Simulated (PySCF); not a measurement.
Positional isomers: propene amino. All species are isolated molecules in the gas phase. One relaxed conformer stands for each flexible species; it need not be the lowest. Strings in code marks are SMILES.

Method: PBE-D3(BJ)/def2-TZVP // r2SCAN-D4/def2-TZVP in PySCF 2.14.0. Delta-SCF ions had no search for a lower state. Excitations are Tamm–Dancoff values on a coarser integration grid. The basis has no diffuse functions, so Rydberg states are missing or too high.

| species | vertical ionisation energy (Delta-SCF) (eV) | T1 excitation (TDA) (eV) | S1–T1 gap (TDA) (eV) |
|---|---|---|---|
| `C=C(C)N` | 8.05 | 4.08 | 0.96 |
| `C=CCN` | – | 4.60 | 0.35 |
| `C/C=C/N` | 7.82 | 4.01 | 1.08 |
| `C/C=C\N` | 7.87 | 4.06 | 0.82 |
